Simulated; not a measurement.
Geometry (Å), basis def2-SVP:
```xyz
2

Cl     0.00000     0.00000    -1.35630
Ge     0.00000     0.00000     0.72054
```

Output of a run of the program:

```
WARN dft: RAYON_NUM_THREADS=1 ignored (pool sized by the plan → 1); use --threads N
Functional definition: PBE0
integrals: 0.01 GiB planned
471 factors; integrals over basis functions are off by at most 6.3e-4 eV
mean field: 0.13 GiB planned
mean field evaluation 1: about -69006.4991 eV, gradient 3.8e1 eV
mean field evaluation 2: about -68964.1786 eV, gradient 1.2e2 eV
mean field evaluation 4: about -69011.0859 eV, gradient 3.1e0 eV
mean field evaluation 8: about -69011.1184 eV, gradient 4.7e-2 eV
mean field -69011.11840599 eV, -2536.1118240041 hartree, gradient 1.2e-5 eV, S^2 0.000000; 0 other end points of the search recorded, 0 dependent functions left out
reference -69011.11842444 eV, -2536.1118246821 hartree; 24, 24 occupied and 26, 26 virtual orbitals, 471 factors
Total energy: -69011.11842444 eV, -2536.1118246821 hartree
```

Task: Write an input that produces this run.

Result: Several could match; the one computed here: 
Input:
```yaml
crystal:
  periodic: [false, false, false]
  atoms:
    - {symbol: Cl, position_ang: [-0.00000000, -0.00000000, -1.35630350]}
    - {symbol: Ge, position_ang: [0.00000000, 0.00000000, 0.72053623]}
basis:
  gaussian:
    orbitals: def2-SVP
hamiltonian:
  xc: {name: PBE0}
total_charge: 1
```
